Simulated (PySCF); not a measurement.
C$_{4}$H$_{10}$N, charge -1, singlet, at a GFN2-xTB geometry (a state made from the parent by changing its charge), with bond 11-4 at 2.0 times its length; HF/6-31G (PySCF).

The PySCF input:
```python
from pyscf import gto, scf

mol = gto.M(
    atom='''
C     2.38640639   -0.13471691    0.00425590
C     0.93753420    0.30457662   -0.23883528
N     0.05270597   -0.44897931    0.54252928
C    -1.22149889    0.10490188    0.60282060
C    -2.13415591   -0.01928942   -0.68197282
H     2.63628422   -0.00592375    1.05558398
H     2.48859885   -1.18954368   -0.24149367
H     3.08727898    0.44392900   -0.60444751
H     0.87862956    1.43026430   -0.03344970
H     0.77814921    0.24300687   -1.37533276
H    -1.23853839    2.35462376    1.06750792
H    -1.78239729   -0.38727191    1.41942070
H    -2.22847580   -1.06778066   -0.95995981
H    -1.67663251    0.51849123   -1.51006346
H    -3.13007312    0.39508784   -0.50073750
''',
    basis='6-31g',
    charge=-1,
    verbose=4,
)

mf = scf.RHF(mol)
mf.kernel()
```

What the program printed (banner, timings and long lists left out):

```
PySCF version 2.14.0

[INPUT] verbose = 4
[INPUT] num. atoms = 15
[INPUT] num. electrons = 42
[INPUT] charge = -1
[INPUT] spin (= nelec alpha-beta = 2S) = 0
[INPUT] symmetry False subgroup None
[INPUT] Mole.unit = angstrom
[INPUT] Symbol           X                Y                Z      unit          X                Y                Z       unit  Magmom
[INPUT]  1 C      2.386406390000  -0.134716910000   0.004255900000 AA    4.509654499012  -0.254578064248   0.008042485414 Bohr   0.0
[INPUT]  2 C      0.937534200000   0.304576620000  -0.238835280000 AA    1.771682870413   0.575566395746  -0.451333268084 Bohr   0.0
[INPUT]  3 N      0.052705970000  -0.448979310000   0.542529280000 AA    0.099599848430  -0.848447931496   1.025231753757 Bohr   0.0
[INPUT]  4 C     -1.221498890000   0.104901880000   0.602820600000 AA   -2.308298363560   0.198235823152   1.139165836246 Bohr   0.0
[INPUT]  5 C     -2.134155910000  -0.019289420000  -0.681972820000 AA   -4.032970177022  -0.036451720902  -1.288741854197 Bohr   0.0
[INPUT]  6 H      2.636284220000  -0.005923750000   1.055583980000 AA    4.981855162313  -0.011194265130   1.994764623678 Bohr   0.0
[INPUT]  7 H      2.488598850000  -1.189543680000  -0.241493670000 AA    4.702770260408  -2.247911768407  -0.456356897116 Bohr   0.0
[INPUT]  8 H      3.087278980000   0.443929000000  -0.604447510000 AA    5.834111742327   0.838904228752  -1.142240250575 Bohr   0.0
[INPUT]  9 H      0.878629560000   1.430264300000  -0.033449700000 AA    1.660369233347   2.702807812743  -0.063210771949 Bohr   0.0
[INPUT] 10 H      0.778149210000   0.243006870000  -1.375332760000 AA    1.470488890947   0.459216430688  -2.599002246542 Bohr   0.0
[INPUT] 11 H     -1.238538390000   2.354623760000   1.067507920000 AA   -2.340498351860   4.449594032794   2.017297604604 Bohr   0.0
[INPUT] 12 H     -1.782397290000  -0.387271910000   1.419420700000 AA   -3.368242723267  -0.731837845637   2.682316378538 Bohr   0.0
[INPUT] 13 H     -2.228475800000  -1.067780660000  -0.959959810000 AA   -4.211208937221  -2.017813008507  -1.814061131490 Bohr   0.0
[INPUT] 14 H     -1.676632510000   0.518491230000  -1.510063460000 AA   -3.168376255442   0.979806422689  -2.853606370113 Bohr   0.0
[INPUT] 15 H     -3.130073120000   0.395087840000  -0.500737500000 AA   -5.914980946663   0.746607812746  -0.946256735299 Bohr   0.0

nuclear repulsion = 177.662064064804
number of shells = 45
number of NR pGTOs = 150
number of NR cGTOs = 65
basis = 6-31g
ecp = {}

******** <class 'pyscf.scf.hf.RHF'> ********
method = RHF
initial guess = minao
damping factor = 0
level_shift factor = 0
DIIS = <class 'pyscf.scf.diis.CDIIS'>
diis_start_cycle = 1
diis_space = 8
diis_damp = 0
SCF conv_tol = 1e-09
SCF conv_tol_grad = None
SCF max_cycles = 50
direct_scf = True
direct_scf_tol = 1e-13
Set gradient conv threshold to 3.16228e-05
Initial guess from minao.
init E= -211.859739510727
  HOMO = -0.17730122842806  LUMO = -0.00964530653774887  gap/eV = 4.56215
cycle= 1 E= -211.370715056476  delta_E= 0.489  |g|= 0.427  |ddm|= 3.28
  HOMO = -0.0262768994453975  LUMO = 0.298439308129275  gap/eV = 8.83598
cycle= 2 E= -211.421479817782  delta_E= -0.0508  |g|= 0.223  |ddm|= 0.726
  HOMO = -0.0451293696283503  LUMO = 0.305092637893058  gap/eV = 9.53003
cycle= 3 E= -211.432985098814  delta_E= -0.0115  |g|= 0.0768  |ddm|= 0.288
  HOMO = -0.0541747852404511  LUMO = 0.302245841365145  gap/eV = 9.69870
cycle= 4 E= -211.434695806803  delta_E= -0.00171  |g|= 0.0121  |ddm|= 0.0956
  HOMO = -0.0534174550815134  LUMO = 0.301544325012094  gap/eV = 9.65900
cycle= 5 E= -211.434771600364  delta_E= -7.58e-05  |g|= 0.00466  |ddm|= 0.0304
  HOMO = -0.0523230926628178  LUMO = 0.303056754219335  gap/eV = 9.67038
cycle= 6 E= -211.43478643249  delta_E= -1.48e-05  |g|= 0.00146  |ddm|= 0.0129
  HOMO = -0.0524418594734115  LUMO = 0.302989005307527  gap/eV = 9.67177
cycle= 7 E= -211.434788447978  delta_E= -2.02e-06  |g|= 0.000401  |ddm|= 0.00553
  HOMO = -0.0524101074289791  LUMO = 0.303090088122275  gap/eV = 9.67365
cycle= 8 E= -211.434788585345  delta_E= -1.37e-07  |g|= 0.00017  |ddm|= 0.00119
  HOMO = -0.0524094299217572  LUMO = 0.303075250199456  gap/eV = 9.67323
cycle= 9 E= -211.434788606682  delta_E= -2.13e-08  |g|= 4.92e-05  |ddm|= 0.000487
  HOMO = -0.0524148479619537  LUMO = 0.303075978475113  gap/eV = 9.67340
cycle= 10 E= -211.434788609795  delta_E= -3.11e-09  |g|= 1.73e-05  |ddm|= 0.000202
  HOMO = -0.0524156826926974  LUMO = 0.303076406484894  gap/eV = 9.67343
cycle= 11 E= -211.434788610299  delta_E= -5.04e-10  |g|= 7.37e-06  |ddm|= 7.69e-05
  HOMO = -0.0524165866182833  LUMO = 0.303076206836987  gap/eV = 9.67345
Extra cycle  E= -211.43478861036  delta_E= -6.11e-11  |g|= 4.45e-06  |ddm|= 1.91e-05
converged SCF energy = -211.43478861036
```
